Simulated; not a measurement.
Geometry optimisation of NiI2(NCMe)2 (C₄H₆I₂N₂Ni).

```yaml
crystal:
  periodic: [false, false, false]
  atoms:
    - {symbol: Ni, position_ang: [0.656180, 0.742410, 0.192530]}
    - {symbol: I, position_ang: [1.586580, 1.079300, 2.425620]}
    - {symbol: I, position_ang: [1.787180, 2.106810, -1.487000]}
    - {symbol: N, position_ang: [-1.214300, 1.139110, 0.182620]}
    - {symbol: C, position_ang: [-2.197950, 1.729290, 0.218380]}
    - {symbol: C, position_ang: [-3.423440, 2.454220, 0.261970]}
    - {symbol: H, position_ang: [-3.221680, 3.512160, 0.089200]}
    - {symbol: H, position_ang: [-3.887260, 2.330490, 1.240680]}
    - {symbol: H, position_ang: [-4.097180, 2.082860, -0.510710]}
    - {symbol: N, position_ang: [1.009620, -1.257890, -0.278260]}
    - {symbol: C, position_ang: [1.739360, -2.138490, -0.365030]}
    - {symbol: C, position_ang: [2.641630, -3.236600, -0.472810]}
    - {symbol: H, position_ang: [3.548170, -3.011140, 0.090020]}
    - {symbol: H, position_ang: [2.896950, -3.397850, -1.520330]}
    - {symbol: H, position_ang: [2.176140, -4.134680, -0.066880]}
basis:
  gaussian: {orbitals: def2-SVP}
magnetization: {spin_polarized: true, initial_magnetization: 2}
hamiltonian: {xc: r2scan, dispersion: d4}
scf: {lower_state_search: "off"}
output: {orbitals: {seedname: orbitals}}
relax: {f_tol: 0.03, max_steps: 70}
```

```sh
$ dft run in.yaml --threads 2 --pin off --events-out ev --progress --plain --max-ram 32768MiB --backend cuda --devices 0, --max-vram 18GiB
```

Output, abridged:

```
Functional definition: r2SCAN
  name "r2SCAN"
  cite "Furness, Kaplan, Ning, Perdew & Sun, J. Phys. Chem. Lett. 11, 8208 (2020) doi:10.1021/acs.jpclett.0c02405"
  cite "Furness, Kaplan, Ning, Perdew & Sun, J. Phys. Chem. Lett. 11, 9248 (2020) doi:10.1021/acs.jpclett.0c03077"
  parent r2scan
  parameter k0 = 0.174
  parameter k1 = 0.065
  parameter a1 = 4.9479
  exchange = r2scan_x(k0 = k0, k1 = k1, a1 = a1)
  correlation = r2scan_c
these checks for a lower state are left out or cut short: stability, starts, cluster_reference, orbital_swaps, neighbouring_geometries, increment
mean field -64464.88075941 eV, -2369.0406720428 hartree, gradient 2.7e-6 eV, S^2 2.006034; 0 other end points of the search recorded, 0 dependent functions left out
the calculation of the forces begins
relax step   1: F+E_penalty+E_count = -64465.01368646 eV  Δ(F+E_penalty+E_count) = +0.000e0 eV  max|allowed force component| = 2.047e0 eV/Å  Δτ_max = 0.0000 Å  (115 SCF iters, accepted)
these checks for a lower state are left out or cut short: stability, starts, cluster_reference, orbital_swaps, neighbouring_geometries, increment
mean field -64465.13975017 eV, -2369.0501897775 hartree, gradient 5.4e-6 eV, S^2 2.006051; 0 other end points of the search recorded, 0 dependent functions left out
the calculation of the forces begins
relax step   2: F+E_penalty+E_count = -64465.27130894 eV  Δ(F+E_penalty+E_count) = -2.576e-1 eV  max|allowed force component| = 4.724e-1 eV/Å  Δτ_max = 0.1948 Å  (43 SCF iters, accepted)
these checks for a lower state are left out or cut short: stability, starts, cluster_reference, orbital_swaps, neighbouring_geometries, increment
mean field -64465.22670493 eV, -2369.0533853062 hartree, gradient 3.0e-6 eV, S^2 2.006331; 0 other end points of the search recorded, 0 dependent functions left out
the calculation of the forces begins
relax step   3: F+E_penalty+E_count = -64465.35964198 eV  Δ(F+E_penalty+E_count) = -8.833e-2 eV  max|allowed force component| = 3.039e-1 eV/Å  Δτ_max = 0.1474 Å  (40 SCF iters, accepted)
these checks for a lower state are left out or cut short: stability, starts, cluster_reference, orbital_swaps, neighbouring_geometries, increment
mean field -64465.25599250 eV, -2369.0544616046 hartree, gradient 2.7e-6 eV, S^2 2.006417; 0 other end points of the search recorded, 0 dependent functions left out
the calculation of the forces begins
relax step   4: F+E_penalty+E_count = -64465.38897135 eV  Δ(F+E_penalty+E_count) = -2.933e-2 eV  max|allowed force component| = 1.905e-1 eV/Å  Δτ_max = 0.1976 Å  (43 SCF iters, accepted)
these checks for a lower state are left out or cut short: stability, starts, cluster_reference, orbital_swaps, neighbouring_geometries, increment
mean field -64465.27381489 eV, -2369.0551165653 hartree, gradient 3.1e-6 eV, S^2 2.006622; 0 other end points of the search recorded, 0 dependent functions left out
the calculation of the forces begins
relax step   5: F+E_penalty+E_count = -64465.40672433 eV  Δ(F+E_penalty+E_count) = -1.775e-2 eV  max|allowed force component| = 5.372e-2 eV/Å  Δτ_max = 0.1645 Å  (36 SCF iters, accepted)
these checks for a lower state are left out or cut short: stability, starts, cluster_reference, orbital_swaps, neighbouring_geometries, increment
mean field -64465.28415955 eV, -2369.0554967246 hartree, gradient 3.6e-6 eV, S^2 2.006825; 0 other end points of the search recorded, 0 dependent functions left out
the calculation of the forces begins
relax step   6: F+E_penalty+E_count = -64465.41665805 eV  Δ(F+E_penalty+E_count) = -9.934e-3 eV  max|allowed force component| = 5.744e-1 eV/Å  Δτ_max = 0.1961 Å  (35 SCF iters, accepted)
these checks for a lower state are left out or cut short: stability, starts, cluster_reference, orbital_swaps, neighbouring_geometries, increment
mean field -64465.28936157 eV, -2369.0556878951 hartree, gradient 9.7e-6 eV, S^2 2.006780; 0 other end points of the search recorded, 0 dependent functions left out
the calculation of the forces begins
relax step   7: F+E_penalty+E_count = -64465.42188264 eV  Δ(F+E_penalty+E_count) = -5.225e-3 eV  max|allowed force component| = 3.106e-1 eV/Å  Δτ_max = 0.0619 Å  (32 SCF iters, accepted)
these checks for a lower state are left out or cut short: stability, starts, cluster_reference, orbital_swaps, neighbouring_geometries, increment
mean field -64465.29463603 eV, -2369.0558817281 hartree, gradient 2.3e-6 eV, S^2 2.006765; 0 other end points of the search recorded, 0 dependent functions left out
the calculation of the forces begins
relax step   8: F+E_penalty+E_count = -64465.42698394 eV  Δ(F+E_penalty+E_count) = -5.101e-3 eV  max|allowed force component| = 8.687e-2 eV/Å  Δτ_max = 0.1230 Å  (35 SCF iters, accepted)
these checks for a lower state are left out or cut short: stability, starts, cluster_reference, orbital_swaps, neighbouring_geometries, increment
mean field -64465.28931390 eV, -2369.0556861432 hartree, gradient 2.1e-6 eV, S^2 2.006789; 0 other end points of the search recorded, 0 dependent functions left out
the calculation of the forces begins
relax step   9: F+E_penalty+E_count = -64465.42142064 eV  Δ(F+E_penalty+E_count) = +5.563e-3 eV  max|allowed force component| = 2.215e-1 eV/Å  Δτ_max = 0.1601 Å  (42 SCF iters, rejected (line search))
these checks for a lower state are left out or cut short: stability, starts, cluster_reference, orbital_swaps, neighbouring_geometries, increment
mean field -64465.29682122 eV, -2369.0559620324 hartree, gradient 2.6e-6 eV, S^2 2.006795; 0 other end points of the search recorded, 0 dependent functions left out
the calculation of the forces begins
relax step  10: F+E_penalty+E_count = -64465.42912034 eV  Δ(F+E_penalty+E_count) = -2.136e-3 eV  max|allowed force component| = 5.285e-2 eV/Å  Δτ_max = 0.0780 Å  (38 SCF iters, accepted)
these checks for a lower state are left out or cut short: stability, starts, cluster_reference, orbital_swaps, neighbouring_geometries, increment
mean field -64465.29751922 eV, -2369.0559876833 hartree, gradient 1.3e-6 eV, S^2 2.006833; 0 other end points of the search recorded, 0 dependent functions left out
the calculation of the forces begins
relax step  11: F+E_penalty+E_count = -64465.42981861 eV  Δ(F+E_penalty+E_count) = -6.983e-4 eV  max|allowed force component| = 3.725e-2 eV/Å  Δτ_max = 0.0641 Å  (37 SCF iters, accepted)
these checks for a lower state are left out or cut short: stability, starts, cluster_reference, orbital_swaps, neighbouring_geometries, increment
mean field -64465.29785337 eV, -2369.0559999631 hartree, gradient 8.1e-6 eV, S^2 2.006844; 0 other end points of the search recorded, 0 dependent functions left out
the calculation of the forces begins
relax step  12: F+E_penalty+E_count = -64465.43017179 eV  Δ(F+E_penalty+E_count) = -3.532e-4 eV  max|allowed force component| = 2.176e-2 eV/Å  Δτ_max = 0.0323 Å  (34 SCF iters, accepted)
Total energy: -64465.43018930 eV, -2369.0608632186 hartree
Atom 0 at     1.147002     1.174466     0.320359 Å, force    -0.003476    -0.005945     0.000490 eV/Å
Atom 1 at     1.635542     1.363518     2.793301 Å, force     0.002894     0.000627     0.001920 eV/Å
Atom 2 at     1.951629     2.326834    -1.780060 Å, force     0.000442    -0.000628     0.000837 eV/Å
Atom 3 at    -0.780299     1.346252     0.227662 Å, force    -0.021758     0.016717    -0.003924 eV/Å
Atom 4 at    -1.903700     1.630349     0.211546 Å, force     0.018302    -0.015245     0.000137 eV/Å
Atom 5 at    -3.299591     2.007237     0.198334 Å, force     0.001672     0.003512    -0.005879 eV/Å
Atom 6 at    -3.394017     3.062654    -0.100163 Å, force     0.001149    -0.011472     0.002062 eV/Å
Atom 7 at    -3.734456     1.878883     1.201008 Å, force    -0.000570     0.000742    -0.004173 eV/Å
Atom 8 at    -3.854750     1.383987    -0.518818 Å, force     0.004436     0.006562     0.009006 eV/Å
Atom 9 at     1.415700    -0.706962    -0.053806 Å, force     0.004750     0.011256     0.001693 eV/Å
Atom 10 at     1.748182    -1.797753    -0.258627 Å, force    -0.013372    -0.008042    -0.001980 eV/Å
Atom 11 at     2.181191    -3.153646    -0.512223 Å, force     0.007162     0.006635    -0.003097 eV/Å
Atom 12 at     3.065042    -3.381239     0.102629 Å, force     0.000807     0.000876     0.001469 eV/Å
Atom 13 at     2.443613    -3.272987    -1.574247 Å, force    -0.001419    -0.002091     0.004104 eV/Å
Atom 14 at     1.378911    -3.861592    -0.256895 Å, force    -0.001020    -0.003505    -0.002664 eV/Å
Dipole moment:    -1.460986    -1.501406    -0.413772 e Å
Checks for a lower state left out: stability, starts, cluster_reference, orbital_swaps, neighbouring_geometries, increment
```

It took 59 s on 2 threads of AMD EPYC 7R13 on a shared host and a share (18 GiB) of an NVIDIA H100 80GB HBM3, peak host memory 0.89 GiB.

In the def2 sets I takes a core potential; there is no spin–orbit coupling.
